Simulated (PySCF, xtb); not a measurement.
C5H7F, SMILES F/C=C\C1CC1.

GFN2-xTB in xtb at its own geometry gives an orbital gap of 4.75 eV and a dipole moment of 2.20 D.

Geometry: B3LYP-D3(BJ)/def2-SVP. The structure was generated by enumeration; whether it is a known compound was not checked. One conformer was computed; it need not be the lowest.

Task: What does PBE/def2-TZVP run with PySCF give? (The exact figures need the calculation; the answer reports its results.)

Result: gap 5.10 eV (levels -5.61 and -0.51 eV), dipole 1.30 D.
